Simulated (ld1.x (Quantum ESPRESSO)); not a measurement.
**Scattering properties, PAW potential for Rh**

ld1.x (Quantum ESPRESSO) 7.5 input, shortened:

```
&input
   title='Rh', zed=45., rel=1, dft='PBE', iswitch=3,
   config='[Kr] 4d6 5s0 5p0'
 /
 &inputp
   pseudotype=3, lpaw=.true., tm=.true., lloc=-1, rcloc=1.25,
   nlcc=.true., new_core_ps=.true.,
   which_augfun='BESSEL', rmatch_augfun=1.50
 /
6
5S  1  0   0.00   0.00  1.45  1.85  0.0
5S  1  0   0.00  -0.70  1.45  1.85  0.0
5P  2  1   0.00   0.00  2.30  2.40  0.0
5P  2  1   0.00  -1.20  2.30  2.40  0.0
4D  3  2   6.00   0.00  1.30  1.55  0.0
4D  3  2   0.00  -1.95  1.30  1.55  0.0
 &test
   configts(1)='4d6 5s0 5p0'
 /
```

The phase is arctan(r·u′/u) with u = r·R(r), unwrapped; energies in Ry, scanned from -5 to 5 Ry. A pole is an energy at which the radial function vanishes at the test radius. The pseudo phase is shifted by a multiple of π to meet the all-electron one at the reference energy, and phase errors are pseudo minus all-electron; the curves can meet again beyond the range given. Levels narrower than the energy grid can be missing from the lists of poles.

```tsv
channel	radius (bohr)	reference energy (Ry)	poles, all-electron	poles, pseudo	unbroken range about the reference energy with phases within 0.05 rad	phase error 1 Ry above the reference energy (rad)
s	2.58	-2.18	-0.17	-0.18	below 1.5	-0.000
p	2.58	-1.66	1.11	1.08	below 3.0	-0.000
d	2.58	-2.90	-2.69, 3.43	-2.69, 3.37	the whole range	-0.000
```

Note: ghost state, extra bound levels that the all-electron valence spectrum of the same l lacks: p at -91.0 eV (s not tested). A true bound ghost makes a file unfit for plane-wave use. Its overlap operator is not positive definite in a basis up to 400 Ry (lowest eigenvalue s -0.06), so the file is unfit for use: the generalised eigenproblem breaks down once the basis is large enough, and its test numbers describe a broken file.

Phases in the d channel:

```json
{"E (Ry)": "-5.00", "all-electron": "1.342", "pseudo": "1.342"}
{"E (Ry)": "-4.74", "all-electron": "1.328", "pseudo": "1.328"}
{"E (Ry)": "-4.48", "all-electron": "1.312", "pseudo": "1.312"}
{"E (Ry)": "-4.22", "all-electron": "1.290", "pseudo": "1.290"}
{"E (Ry)": "-3.96", "all-electron": "1.259", "pseudo": "1.259"}
{"E (Ry)": "-3.70", "all-electron": "1.208", "pseudo": "1.208"}
{"E (Ry)": "-3.44", "all-electron": "1.103", "pseudo": "1.103"}
{"E (Ry)": "-3.18", "all-electron": "0.694", "pseudo": "0.693"}
{"E (Ry)": "-2.92", "all-electron": "-1.179", "pseudo": "-1.179"}
{"E (Ry)": "-2.66", "all-electron": "-1.590", "pseudo": "-1.590"}
{"E (Ry)": "-2.40", "all-electron": "-1.702", "pseudo": "-1.702"}
{"E (Ry)": "-2.14", "all-electron": "-1.765", "pseudo": "-1.765"}
{"E (Ry)": "-1.88", "all-electron": "-1.814", "pseudo": "-1.814"}
{"E (Ry)": "-1.62", "all-electron": "-1.861", "pseudo": "-1.861"}
{"E (Ry)": "-1.36", "all-electron": "-1.914", "pseudo": "-1.914"}
{"E (Ry)": "-1.10", "all-electron": "-1.978", "pseudo": "-1.978"}
{"E (Ry)": "-0.84", "all-electron": "-2.064", "pseudo": "-2.064"}
{"E (Ry)": "-0.58", "all-electron": "-2.191", "pseudo": "-2.191"}
{"E (Ry)": "-0.32", "all-electron": "-2.393", "pseudo": "-2.395"}
{"E (Ry)": "-0.06", "all-electron": "-2.736", "pseudo": "-2.740"}
{"E (Ry)": "0.20", "all-electron": "-3.252", "pseudo": "-3.258"}
{"E (Ry)": "0.46", "all-electron": "-3.756", "pseudo": "-3.762"}
{"E (Ry)": "0.72", "all-electron": "-4.083", "pseudo": "-4.088"}
{"E (Ry)": "0.98", "all-electron": "-4.276", "pseudo": "-4.279"}
{"E (Ry)": "1.24", "all-electron": "-4.395", "pseudo": "-4.398"}
{"E (Ry)": "1.50", "all-electron": "-4.476", "pseudo": "-4.479"}
{"E (Ry)": "1.76", "all-electron": "-4.533", "pseudo": "-4.536"}
{"E (Ry)": "2.02", "all-electron": "-4.577", "pseudo": "-4.580"}
{"E (Ry)": "2.28", "all-electron": "-4.612", "pseudo": "-4.615"}
{"E (Ry)": "2.54", "all-electron": "-4.640", "pseudo": "-4.643"}
{"E (Ry)": "2.80", "all-electron": "-4.665", "pseudo": "-4.668"}
{"E (Ry)": "3.06", "all-electron": "-4.686", "pseudo": "-4.689"}
{"E (Ry)": "3.32", "all-electron": "-4.705", "pseudo": "-4.709"}
{"E (Ry)": "3.58", "all-electron": "-4.723", "pseudo": "-4.727"}
{"E (Ry)": "3.84", "all-electron": "-4.739", "pseudo": "-4.745"}
{"E (Ry)": "4.10", "all-electron": "-4.755", "pseudo": "-4.762"}
{"E (Ry)": "4.36", "all-electron": "-4.771", "pseudo": "-4.780"}
{"E (Ry)": "4.62", "all-electron": "-4.788", "pseudo": "-4.798"}
{"E (Ry)": "4.88", "all-electron": "-4.805", "pseudo": "-4.818"}
```

The run behind this took 2.2 s on one thread (processor not recorded).
